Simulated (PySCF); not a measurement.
Output of ΔSCF core-hole calculations on Cu(CO)(SH) (`[O+]#[C-]->[Cu][SH]`).

Computed, not measured: delta-SCF UKS SCAN, pcX-2 on the ionised atom (unc-x2c-TZVPall on a metal), pcseg-1 elsewhere, spin-free X2C (PySCF 2.14.0). The program numbers atoms from 0. The cycles run on a coarse integration grid; for E(ground) and E(ion) the exchange–correlation energy is redone on a finer one, so they differ from the last cycle, and only they enter the binding energy.

Coordinates (Å, PBE0-D3(BJ)/def2-SVP):
```
Cu     0.230249     0.093035    -0.081954
C      0.231312     0.104949     1.743913
O      0.221930     0.108950     2.874409
S      0.283194     0.102326    -2.220635
H     -0.966686    -0.409260    -2.315742
```

```
ground state, core basis on atom 0 (Cu), 146 functions
  cycle   1  E = -2156.65953401  |g| = 9.79e+00
  cycle   2  E = -2090.72844750  |g| = 2.46e+01
  cycle   3  E = -2158.20417542  |g| = 1.10e+01
  cycle   4  E = -2148.50242553  |g| = 7.38e+00
  cycle   5  E = -2154.16108086  |g| = 5.87e+00
  cycle   6  E = -2166.68493634  |g| = 2.38e+00
  cycle   7  E = -2165.16116525  |g| = 3.08e+00
  cycle   8  E = -2167.79646542  |g| = 1.40e+00
  cycle   9  E = -2168.00756752  |g| = 3.24e-01
  cycle  10  E = -2168.01546197  |g| = 1.72e-01
  cycle  11  E = -2168.02010000  |g| = 2.64e-02
  cycle  12  E = -2168.02021360  |g| = 2.03e-02
  cycle  13  E = -2168.02027331  |g| = 1.90e-03
  cycle  14  E = -2168.02027052  |g| = 1.79e-03
  cycle  15  E = -2168.02027288  |g| = 4.38e-04
  E(ground) = -2168.12570978 Eh
hole in Cu 2p of atom 0
  cycle   1  E = -2132.12514875  |g| = 4.19e+00
  cycle   2  E = -2129.37181903  |g| = 5.74e+00
  cycle   3  E = -2132.88509276  |g| = 1.20e+00
  cycle   4  E = -2132.26534892  |g| = 1.27e+00
  cycle   5  E = -2133.23736823  |g| = 2.83e-01
  cycle   6  E = -2133.22973509  |g| = 2.78e-01
  cycle   7  E = -2133.27744527  |g| = 9.94e-02
  cycle   8  E = -2133.28192622  |g| = 1.95e-02
  cycle   9  E = -2133.28205131  |g| = 3.60e-03
  cycle  10  E = -2133.28205614  |g| = 6.85e-04
  cycle  11  E = -2133.28205773  |g| = 2.77e-04
  E(ion) = -2133.33604819 Eh   <S^2> = 0.7544   hole on atom = 1.000
```

Q: What energy does this spin-free Cu 2p hole on atom 0 cost, and which doublet follows from it?

A: (-2133.336048 − (-2168.125710)) Eh × 27.2114 eV/Eh = 946.67 eV. With the spin–orbit matrix of the shell the program then gives 2p3/2 = 939.73 eV and 2p1/2 = 960.38 eV; their weighted mean, 946.61 eV, differs from that hole by -0.06 eV, as the three ground-state 2p orbitals of the atom aren't degenerate.

```
ground state, core basis on atom 3 (S), 124 functions
  cycle   1  E = -2165.23913404  |g| = 4.20e-01
  cycle   2  E = -2165.21396355  |g| = 3.91e-01
  cycle   3  E = -2165.16283263  |g| = 6.59e-01
  cycle   4  E = -2165.23466255  |g| = 2.04e-01
  cycle   5  E = -2165.24145305  |g| = 2.12e-02
  cycle   6  E = -2165.24148166  |g| = 1.74e-02
  cycle   7  E = -2165.24154204  |g| = 4.14e-03
  cycle   8  E = -2165.24154332  |g| = 1.15e-03
  cycle   9  E = -2165.24154539  |g| = 1.64e-04
  E(ground) = -2165.27083659 Eh
hole in S 1s of atom 3
  cycle   1  E = -2073.03407680  |g| = 5.08e+00
  cycle   2  E = -2073.49749669  |g| = 2.10e+00
  cycle   3  E = -2073.86662570  |g| = 8.71e-01
  cycle   4  E = -2074.17689185  |g| = 4.23e-01
  cycle   5  E = -2074.13993109  |g| = 6.07e-01
  cycle   6  E = -2074.25150891  |g| = 1.33e-01
  cycle   7  E = -2074.25517677  |g| = 8.34e-02
  cycle   8  E = -2074.25756148  |g| = 1.36e-02
  cycle   9  E = -2074.25763643  |g| = 3.29e-03
  cycle  10  E = -2074.25764164  |g| = 7.98e-04
  cycle  11  E = -2074.25764071  |g| = 1.91e-04
  E(ion) = -2074.27832597 Eh   <S^2> = 0.7514   hole on atom = 1.000
```

Q: What is the S 1s binding energy of atom 3?

A: (-2074.278326 − (-2165.270837)) Eh × 27.2114 eV/Eh = 2476.03 eV, for the sulfur bonded to Cu and H.

The ground state is recomputed for each atom, because the flexible core basis sits on the ionised atom alone; energies of different blocks can't be mixed. Isolated species at its PBE0-D3(BJ)/def2-SVP geometry, gas phase. Metal 2p energies of this one-determinant scheme are less reliable than its 1s energies.

Hardware: one thread of an Arm Neoverse V1 (shared host). Cost: 16 s wall.
Labels such as C1 count atoms from 1, the log's own numbers from 0.
